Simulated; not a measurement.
All-electron atom: Pr31+ in [Ne] 3s2 3p5 3d10 4d1 (not the ground configuration). Method: Dirac Kohn-Sham, PBE, spin-unpolarised, spherical densities, finite nucleus; open shells fill j = l - 1/2 first; Fermi nuclear charge, rms radius 4.8919 fm; computed with a radial shooting solver on a logarithmic mesh with Libxc functionals.

Normalised radial functions P(r) = r R(r) (large component), r in bohr:

```
   r/bohr * 3p1/2, o 3d3/2 (the largest magnitude, 2.17, reaches the edge; | marks zero, & curves that meet)
 0.002842                             o*
  0.00323                             o*
 0.003642                             o*
 0.004107                             o*
  0.00463                             o*
 0.005221                             o*
 0.005886                             o *
 0.006637                             o *
 0.007543                             o *
 0.008505                             o  *
 0.009589                             o  *
  0.01081                             o   *
  0.01219                             o   *
  0.01374                             o    *
   0.0155                             o     *
  0.01761                             o      *
  0.01986                             |o      *
  0.02239                             |o       *
  0.02525                             |o        *
  0.02846                             |o          *
  0.03209                             | o          *
  0.03618                             |  o          *
  0.04113                             |  o           *
  0.04637                             |   o           *
  0.05228                             |     o         *
  0.05895                             |      o       *
  0.06646                             |        o    *
  0.07494                             |          o*
  0.08449                             |        *   o
  0.09603                             |   *           o
   0.1083                            *|                 o
   0.1221                       *     |                    o
   0.1376                 *           |                      o
   0.1552            *                |                        o
    0.175       *                     |                         o
   0.1973    *                        |                         o
   0.2242  *                          |                         o
   0.2528  *                          |                       o
    0.285    *                        |                    o
   0.3214        *                    |                 o
   0.3624            *                |              o
   0.4086                *            |          o
   0.4606                    *        |       o
   0.5236                        *    |    o
   0.5903                          *  |  o
   0.6656                            *| o
   0.7504                            *|o
   0.8461                             &
    0.954                             &
    1.076                             &
    1.222                             &
    1.378                             &
    1.554                             &
    1.752                             &
```

3p1/2: eigenvalue -2389.4 eV, 1 radial node at r = 0.106 bohr, <r> = 0.255 bohr, 90 % of the charge inside 0.381 bohr. 3d3/2: eigenvalue -2028.5 eV, 0 radial nodes, <r> = 0.236 bohr, 90 % of the charge inside 0.366 bohr.

The calculation behind this took 0.09 s of wall time on one thread (processor not recorded).
